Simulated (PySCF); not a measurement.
**Computed vibrations of Eu(CN)3**

Eu(CN)3 (singlet in the valence; each metal's 4f electrons, 6 of them, lie in its core potential, out of spins and levels). PySCF 2.14.0, RKS PBE, Eu lcecp-1-SVP with ECP52, C def2-SVP, N def2-SVP; non-relativistic Hamiltonian with scalar-relativistic core potentials where named; density fitting; no spin-orbit coupling. Central differences of gradients.

```xyz
7

Eu    0.0000    0.0000    0.0000
C     2.3829    0.0000    0.0000
N     3.5638    0.0000    0.0000
C    -1.1914    2.0636    0.0000
N    -1.7819    3.0864    0.0000
C    -1.1915   -2.0636    0.0000
N    -1.7819   -3.0863    0.0000
```

Run from Python with OMP_NUM_THREADS=2. Where DIIS fails, smearing, a level shift and second-order steps follow.
It took 52 s on 2 threads of Arm Neoverse V1, on a shared host.

Q: What are the harmonic wavenumbers and infrared intensities?

A: Modes are labelled in D3h; negative numbers are unstable modes, those under 60 cm⁻¹ near the noise; a finer grid moves soft modes by up to 10 cm⁻¹.
```tsv
cm⁻¹	km/mol	symmetry
-37	–	a2''
46	7.7	e'
46	7.7	e'
90	3.5	a2''
115	0.0	e''
115	0.0	e''
133	0.0	a2'
216	0.0	e'
216	0.0	e'
336	0.0	a1'
360	125.9	e'
360	125.9	e'
2165	155.4	e'
2165	155.4	e'
2169	0.0	a1'
```

Q: Is this a minimum?

A: Probably not: 1 unstable, though so soft as to be near the noise; the lowest moves the atoms so:
```
Eu   0.00  0.00 -0.20
C    0.00  0.00  0.41
N    0.00  0.00  0.39
C    0.00  0.00  0.41
N    0.00  0.00  0.39
C    0.00  0.00  0.41
N    0.00  0.00  0.39
```

An lcecp potential fixes the number of 4f electrons, so in runs with it no electron can move into or out of that shell.
